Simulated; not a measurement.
The rubidium ion Rb3+, configuration [Ar] 3d9 4s2 4p5 (not the ground configuration). Calculated with a radial shooting solver on a logarithmic mesh with Libxc functionals: scalar-relativistic Kohn-Sham, exchange-only PBE, spin-unpolarised, spherical densities, finite nucleus; Fermi nuclear charge, rms radius 4.2036 fm.

Normalised radial functions P(r) = r R(r), r in bohr:

r              3s
0.002015   0.1218
0.002603   0.1523
0.003389   0.1904
0.004413   0.2358
0.005701   0.2865
0.007423   0.3444
0.009589   0.4026
0.01249    0.4581
0.01613    0.4970
0.021      0.5054
0.02735    0.4596
0.03533    0.3412
0.046      0.1259
0.05942   -0.1680
0.07737   -0.5122
0.09995   -0.7865
0.1301    -0.8589
0.1695    -0.5819
0.2189     0.0334
0.285      0.8324
0.3682     1.4293
0.4794     1.5687
0.6193     1.2409
0.8064     0.7058
1.05       0.2805
1.356      0.0767
1.766      0.0121
2.282      0.0011
2.971      0.0000
3.838      0.0000
4.997      0.0000

3s: eigenvalue -347.17 eV, 2 radial nodes at r = 0.0517, 0.216 bohr, <r> = 0.506 bohr, 90 % of the charge inside 0.750 bohr.

Cost: the run behind this took 0.12 s (wall time) on one thread (processor not recorded).
